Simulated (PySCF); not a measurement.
Molecule: SMILES CO/C=C\C(C)C, C₆H₁₂O.

Cartesian coordinates in Å; atom numbers follow the order of the lines, from 1:
```xyz
19

C     3.2487    0.2855   -0.2639
O     1.8512    0.2236   -0.3889
C     1.2114   -0.5466    0.5409
C    -0.1091   -0.6204    0.6314
C    -1.0701    0.1419   -0.2322
C    -2.0209   -0.8206   -0.9453
C    -1.8599    1.1337    0.6254
H     3.6100    0.8535   -1.1196
H     3.6989   -0.7134   -0.2773
H     3.5453    0.7962    0.6596
H     1.8570   -1.1137    1.2040
H    -0.5391   -1.2630    1.3843
H    -0.4945    0.6956   -0.9784
H    -2.6048   -1.3833   -0.2195
H    -2.7060   -0.2717   -1.5877
H    -1.4620   -1.5245   -1.5576
H    -2.5492    1.7066    0.0091
H    -1.1844    1.8253    1.1237
H    -2.4325    0.6043    1.3845
```

Frames of a GFN2-xTB Langevin trajectory at 300 K; GIAO PBE0/pcSseg-1 shieldings in PySCF, gas phase, non-relativistic; equivalent atoms averaged within each frame.

Shifts are taken against calculated references (same method and geometry level): ¹³C (σ = 186.93 ppm), ¹H (σ = 31.72 ppm) vs TMS; ¹⁷O (σ = 336.08 ppm) against H2O. The references are static minima.

How do the shifts (ppm) fluctuate along the trajectory?

Answers


| time (fs) | C3 | C4 | C1 | C5 | C6/C7 | O2 | H11 | H12 | H13 | H8/H9/H10 |
| --- | --- | --- | --- | --- | --- | --- | --- | --- | --- | --- |
| optimised geometry | 151.3 | 122.3 | 60.3 | 27.7 | 25.8 | 87.9 | 5.96 | 4.46 | 2.93 | 3.74 |
| 250 | 154.7 | 126.1 | 55.5 | 29.8 | 27.3 | 85.0 | 5.54 | 4.83 | 4.62 | 3.79 |
| 425 | 151.7 | 129.7 | 60.7 | 26.8 | 32.2 | 93.9 | 6.23 | 5.03 | 1.99 | 3.20 |
| 625 | 154.7 | 121.5 | 61.6 | 29.4 | 28.2 | 90.7 | 5.55 | 5.27 | 2.83 | 4.30 |
| 800 | 150.2 | 120.3 | 64.5 | 26.1 | 24.6 | 90.2 | 6.19 | 4.54 | 1.77 | 4.17 |
| 1000 | 151.3 | 132.0 | 60.5 | 29.5 | 28.3 | 92.1 | 6.00 | 4.98 | 2.59 | 3.78 |
| mean of frames | 152.5 | 125.9 | 60.6 | 28.3 | 28.1 | 90.4 | 5.90 | 4.93 | 2.76 | 3.85 |
| standard deviation | 2.1 | 5.1 | 3.3 | 1.7 | 2.7 | 3.3 | 0.34 | 0.27 | 1.12 | 0.43 |

5 frames give an uncertainty of the mean of about the standard deviation over 2.2 at best, since frames this close in time may not be independent; classical motion lacks zero-point vibration, and the reference would need the same averaging.

Timing: 6 timed runs behind this (PBE0/pcSseg-1 NMR shielding; inputs of 19 atoms) needed 20 to 23 s of wall time each (median 20 s), on one thread of Intel Xeon Platinum 8581C (where recorded). Some hosts were shared with other jobs.
